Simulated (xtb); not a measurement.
H₉Si₄, charge +1, singlet, from a rough starting geometry (a state made from the parent by changing its charge); GFN2-xTB in xtb.

Input for xtb:
```
$ xtb mol.xyz --gfn 2 --chrg 1 --opt vtight --json

# file mol.xyz
13

Si    -0.67195234     2.25039099    -0.00923706
Si    -0.04331394    -0.04446469    -0.01806225
Si     2.30590171    -0.49029193     0.36675984
Si    -1.64334376    -1.71720323    -0.35655141
H      0.00095218     2.88520215    -1.19826586
H     -0.15819821     2.88216969     1.25618261
H     -2.06812796     2.37075917    -0.10846049
H      3.05752917     0.34830366    -0.57274546
H      2.53459389    -1.91541415     0.05393080
H      2.49428547    -0.15091693     1.86203058
H     -1.22991157    -3.04486487     0.31334756
H     -1.76299175    -1.91440199    -1.77334376
H     -2.92850898    -1.30362216     0.21338929
```

It wrote (shortened):

```
   ID    Z sym.   atoms
    1   14 Si     1-4
    2    1 H      5-13

           -------------------------------------------------
          |                Calculation Setup                |
           -------------------------------------------------

           -------------------------------------------------
          |                 G F N 2 - x T B                 |
           -------------------------------------------------

          ...................................................
          :                      SETUP                      :
          :.................................................:
          :  # basis functions                  49          :
          :  # atomic orbitals                  45          :
          :  # shells                           21          :
          :  # electrons                        24          :
          :  max. iterations                   250          :
          :  Hamiltonian                  GFN2-xTB          :
          :  restarted?                      false          :
          :  GBSA solvation                  false          :
          :  PC potential                    false          :
          :  electronic temp.          300.0000000     K    :
          :  accuracy                    1.0000000          :
          :  -> integral cutoff          0.2500000E+02      :
          :  -> integral neglect         0.1000000E-07      :
          :  -> SCF convergence          0.1000000E-05 Eh   :
          :  -> wf. convergence          0.1000000E-03 e    :
          :  Broyden damping             0.4000000          :
          :  net charge                          1          :
          :  unpaired electrons                  0          :
          ...................................................

 iter      E             dE          RMSdq      gap      omega  full diag
   1    -11.0240672 -0.110241E+02  0.946E+00    1.71       0.0  T
   2    -11.1394435 -0.115376E+00  0.685E+00    1.59       1.0  T
   3    -11.1418520 -0.240854E-02  0.318E+00    1.74       1.0  T
   4    -11.1427464 -0.894379E-03  0.296E-01    1.90       1.0  T
   5    -11.1427808 -0.343675E-04  0.153E-01    1.92       1.0  T
   6    -11.1428064 -0.256298E-04  0.803E-02    1.91       1.0  T
   7    -11.1428062  0.141017E-06  0.830E-02    1.93       1.0  T
   8    -11.1428117 -0.549712E-05  0.369E-02    1.92       1.0  T
   9    -11.1428122 -0.487687E-06  0.751E-03    1.92       3.7  T
  10    -11.1428123 -0.111676E-06  0.266E-03    1.92      10.4  T
  11    -11.1428123  0.104676E-08  0.178E-03    1.92      15.6  T
  12    -11.1428124 -0.633883E-08  0.108E-03    1.92      25.6  T
  13    -11.1428124 -0.850012E-09  0.288E-04    1.92      96.3  T
  14    -11.1428124  0.767209E-11  0.217E-04    1.92     128.1  T

   *** convergence criteria satisfied after 14 iterations ***

         :::::::::::::::::::::::::::::::::::::::::::::::::::::
         ::                     SUMMARY                     ::
         :::::::::::::::::::::::::::::::::::::::::::::::::::::
         :: total energy             -11.054070820757 Eh    ::
         :: gradient norm              0.067861809226 Eh/a0 ::
         :: HOMO-LUMO gap              1.918538168068 eV    ::
         ::.................................................::
         :: SCC energy               -11.142783426242 Eh    ::
         :: -> isotropic ES            0.108983190894 Eh    ::
         :: -> anisotropic ES         -0.012731357019 Eh    ::
         :: -> anisotropic XC         -0.002148127752 Eh    ::
         :: -> dispersion             -0.008853021591 Eh    ::
         :: repulsion energy           0.088712605485 Eh    ::
         :: add. restraining           0.000000000000 Eh    ::
         :: total charge               1.000000000000 e     ::
         :::::::::::::::::::::::::::::::::::::::::::::::::::::

      -----------------------------------------------------------
[...]
 * total energy  :   -11.0613882 Eh     change       -0.4088544E-03 Eh
 * total energy  :   -11.0613541 Eh     change        0.3408343E-04 Eh
 * total energy  :   -11.0615331 Eh     change       -0.1789811E-03 Eh
 * total energy  :   -11.0615403 Eh     change       -0.7213371E-05 Eh
 * total energy  :   -11.0615556 Eh     change       -0.1536760E-04 Eh
 * total energy  :   -11.0615691 Eh     change       -0.1348612E-04 Eh
 * total energy  :   -11.0615781 Eh     change       -0.8929582E-05 Eh
 * total energy  :   -11.0615846 Eh     change       -0.6499629E-05 Eh
 * total energy  :   -11.0615869 Eh     change       -0.2372541E-05 Eh
 * total energy  :   -11.0615871 Eh     change       -0.1373922E-06 Eh
 * total energy  :   -11.0615876 Eh     change       -0.5732721E-06 Eh
 * total energy  :   -11.0615877 Eh     change       -0.7881410E-07 Eh
   *** GEOMETRY OPTIMIZATION CONVERGED AFTER 15 ITERATIONS ***
         :: total energy             -11.061587716239 Eh    ::
[...]
        16                         -0.3792957             -10.3212
        17                         -0.3494687              -9.5095
        18                         -0.3443511              -9.3703
        19                         -0.3334955              -9.0749
        20                         -0.3217323              -8.7548
        21                         -0.3212215              -8.7409
        22                         -0.3183432              -8.6626
        23                         -0.2916772              -7.9369
       ...                                ...                  ...
        45                          0.7554507              20.5569
      -------------------------------------------------------------
                  HL-Gap            0.0724799 Eh            1.9723 eV
             Fermi-level           -0.4845596 Eh          -13.1855 eV

     #   Z          covCN         q      C6AA      α(0)
     1  14 Si       3.667     0.399    99.916    19.156
     2  14 Si       2.738     0.322   182.771    29.690
     3  14 Si       3.667     0.398    99.921    19.157
     4  14 Si       3.668     0.397    99.950    19.159
     5   1 H        0.918    -0.060     4.355     3.264
     6   1 H        0.918    -0.058     4.297     3.242
     7   1 H        0.918    -0.052     4.137     3.181
     8   1 H        0.918    -0.057     4.269     3.231
     9   1 H        0.918    -0.052     4.146     3.185
    10   1 H        0.918    -0.062     4.392     3.278
    11   1 H        0.918    -0.055     4.222     3.214
    12   1 H        0.918    -0.064     4.451     3.300
    13   1 H        0.918    -0.056     4.244     3.222

 Mol. C6AA /au·bohr⁶  :       3811.329922
 Mol. C8AA /au·bohr⁸  :     185631.791980
 Mol. α(0) /au        :        116.277921

Wiberg/Mayer (AO) data.
largest (>0.10) Wiberg bond orders for each atom

 ---------------------------------------------------------------------------
     #   Z sym  total        # sym  WBO       # sym  WBO       # sym  WBO
 ---------------------------------------------------------------------------
     1  14 Si   3.638 --     5 H    0.885     6 H    0.884     7 H    0.880
                             2 Si   0.869
     2  14 Si   3.009 --     1 Si   0.869     3 Si   0.869     4 Si   0.868
     3  14 Si   3.638 --    10 H    0.885     8 H    0.884     9 H    0.880
                             2 Si   0.869
     4  14 Si   3.642 --    12 H    0.887    13 H    0.883    11 H    0.882
                             2 Si   0.868
     5   1 H    0.996 --     1 Si   0.885
     6   1 H    0.996 --     1 Si   0.884
     7   1 H    0.992 --     1 Si   0.880
     8   1 H    0.996 --     3 Si   0.884
     9   1 H    0.992 --     3 Si   0.880
    10   1 H    0.995 --     3 Si   0.885
    11   1 H    0.996 --     4 Si   0.882
    12   1 H    0.996 --     4 Si   0.887
    13   1 H    0.996 --     4 Si   0.883
 ---------------------------------------------------------------------------

Topologies differ in total number of bonds
Writing topology from bond orders to xtbtopo.mol

molecular dipole:
                 x           y           z       tot (Debye)
 q only:       -0.029       0.018       0.030
   full:       -0.030       0.015       0.024       0.104
molecular quadrupole (traceless):
                xx          xy          yy          xz          yz          zz
 q only:        2.700      -0.390       2.902       1.183       0.239      -5.602
  q+dip:        3.368      -0.435       3.604       1.448       0.293      -6.972
   full:        2.057      -0.188       2.232       0.980       0.224      -4.289

optimized geometry written to: xtbopt.xyz

           -------------------------------------------------
          | TOTAL ENERGY              -11.061587716239 Eh   |
          | GRADIENT NORM               0.000069792371 Eh/α |
          | HOMO-LUMO GAP               1.972278042283 eV   |
           -------------------------------------------------
```
